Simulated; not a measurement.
Results of a calculation; reference values are marked as such.
The roentgenium anion Rg- inside a hard spherical wall (all orbitals vanish at R), configuration held at [Rn] 5f14 6d10 7s2 and not refilled when levels cross. Code: a radial shooting solver on a logarithmic mesh with Libxc functionals. Model: scalar-relativistic Kohn-Sham, PBEsol, spin-polarised, spherical densities, finite nucleus; Fermi nuclear charge, rms radius 6.05 fm (estimated from 0.836 A^(1/3) + 0.57 fm). Eigenvalues in eV for spin up, with the zero of energy where the potential of the charges vanishes at infinity; a dash marks a level that is unbound or too diffuse for the functional's potential to be trusted. A positive occupied level is held by the wall or, in an anion where self-interaction has pushed it up, behind a barrier. The pressure on the wall is -dE/dV.

| R (bohr) | E (hartree) | kinetic (hartree) | e(5f) | e(6p) | e(7s) | e(6d) | e(7p, empty) | e(7d, empty) | pressure (GPa) |
|---|---|---|---|---|---|---|---|---|---|
| 15 | -45771.1685 | 60081.816 | -55.666 | -48.644 | -1.338 | 1.043 | 3.393 | 4.227 | 0.000167 |
| 12 | -45771.1684 | 60081.817 | -55.640 | -48.618 | -1.318 | 1.067 | 4.042 | 5.624 | 0.00225 |
| 8 | -45771.1629 | 60081.856 | -55.296 | -48.280 | -1.051 | 1.374 | 5.645 | 10.089 | 0.203 |
| 7 | -45771.1528 | 60081.924 | -54.903 | -47.894 | -0.737 | 1.720 | 6.580 | 12.593 | 0.799 |
| 3 | -45768.0164 | 60096.082 | -30.406 | -26.023 | 26.401 | 23.475 | 51.721 | 88.549 | 1440 |
| 2.5 | -45763.0889 | 60116.536 | -12.069 | -10.385 | 55.793 | 42.380 | 95.270 | 147.29 | 6120 |
| 2 | -45746.6784 | 60181.933 | 25.587 | 24.672 | 134.86 | 88.290 | 202.03 | 278.83 | 34900 |
| 1.5 | -45675.0892 | 60445.897 | 119.79 | 137.56 | 394.63 | 236.31 | 520.05 | 640.95 | 307000 |

Time and hardware: 8 timed runs behind this needed 0.42 to 0.52 s of wall time each (median 0.47 s), on one thread (processor not recorded).
